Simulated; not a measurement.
C8H17CuOS⁺, that is Cu(THT)(OtBu) with one electron fewer, relaxed as a doublet with UKS PBE-D4/def2-SVP, starting from the PBE-D4/def2-SVP geometry of the neutral singlet. Force threshold 0.03 eV/Å.

Start:

```csv
atom,x (Å),y (Å),z (Å)
Cu1,-0.188,-0.217,-0.219
S2,0.151,-2.224,-0.946
C3,1.139,-3.003,0.453
C4,2.594,-3.093,-0.028
C5,2.835,-1.955,-1.029
C6,1.667,-2.005,-2.008
H7,0.690,-3.989,0.679
H8,1.016,-2.343,1.332
H9,3.292,-3.047,0.833
H10,2.762,-4.067,-0.533
H11,2.835,-0.973,-0.507
H12,3.806,-2.061,-1.555
H13,1.525,-1.086,-2.606
H14,1.729,-2.879,-2.689
O15,-0.282,1.462,0.416
C16,-1.501,2.141,0.576
C17,-2.397,1.404,1.595
C18,-1.163,3.550,1.106
C19,-2.240,2.256,-0.774
H20,-3.349,1.938,1.802
H21,-2.642,0.391,1.208
H22,-1.847,1.277,2.550
H23,-0.611,3.465,2.064
H24,-2.070,4.167,1.271
H25,-0.505,4.071,0.383
H26,-2.487,1.239,-1.150
H27,-1.578,2.741,-1.520
H28,-3.183,2.839,-0.704
```

| step | energy (eV) | largest force component (eV/Å) | SCF passes |
| --- | --- | --- | --- |
| 1 | -66048.9224 | 1.811 | 71 |
| 2 | -66049.0381 | 0.225 | 30 |
| 3 | -66049.0492 | 0.093 | 32 |
| 4 | -66049.0513 | 0.052 | 32 |
| 5 | -66049.0518 | 0.065 | 32 |
| 6 | -66049.0536 | 0.167 | 30 |
| 7 (rejected) | -66049.0486 | 0.502 | 35 |
| 8 | -66049.0615 | 0.348 | 36 |
| 9 | -66049.0686 | 0.343 | 31 |
| 10 | -66049.0759 | 0.271 | 30 |
| 11 | -66049.0829 | 0.306 | 29 |
| 13 | -66049.0917 | 0.123 | 25 |
| 15 | -66049.0947 | 0.031 | 31 |
| 17 | -66049.1040 | 0.087 | 29 |
| 19 | -66049.1097 | 0.086 | 30 |
| 21 | -66049.1146 | 0.131 | 29 |
| 23 | -66049.1183 | 0.035 | 31 |
| 25 (rejected) | -66049.1190 | 0.115 | 29 |
| 27 | -66049.1208 | 0.065 | 29 |
| 29 | -66049.1217 | 0.018 | 30 |
| 31 (rejected) | -66049.1220 | 0.043 | 30 |
| 32 | -66049.1223 | 0.016 | 30 |

Force components are those of the run's own axes.

End:

Cartesian coordinates in Å:
```
Cu -0.4045 -0.1646 -0.9851
S 0.3324 -2.2182 -1.3115
C 0.8731 -2.8071 0.3874
C 2.3792 -3.0562 0.2626
C 2.9528 -1.9882 -0.6764
C 2.0818 -1.9980 -1.9302
H 0.2813 -3.7135 0.6159
H 0.6257 -2.0176 1.1217
H 2.8500 -3.0310 1.2662
H 2.5597 -4.0672 -0.1586
H 2.9195 -0.9866 -0.1960
H 4.0099 -2.1920 -0.9432
H 2.1310 -1.0805 -2.5456
H 2.2772 -2.8753 -2.5784
O -0.8043 1.5791 -0.7085
C -1.6052 2.1123 0.3073
C -1.9691 1.0657 1.3645
C -0.8521 3.3251 0.9022
C -2.8831 2.6240 -0.4439
H -2.6265 1.4868 2.1505
H -2.5069 0.2117 0.9004
H -1.0503 0.6911 1.8628
H 0.0778 2.9840 1.3979
H -1.4951 3.8257 1.6523
H -0.5885 4.0507 0.1102
H -3.4170 1.7745 -0.9108
H -2.6084 3.3602 -1.2213
H -3.5405 3.1049 0.3078
```

By distances, no bond broke or formed. The bond that changes most is Cu1–S2, from 2.16 to 2.21 Å (atoms count from 1).

The force fell under the threshold at step 24, but the optimiser went on and released 0.003 eV more. No frequencies were taken in this run, so the end may be a saddle point.

It took 93 s on 2 threads of AMD EPYC 7R13 on a shared host and a share (18 GiB) of an NVIDIA H100 80GB HBM3, peak host memory 0.97 GiB.
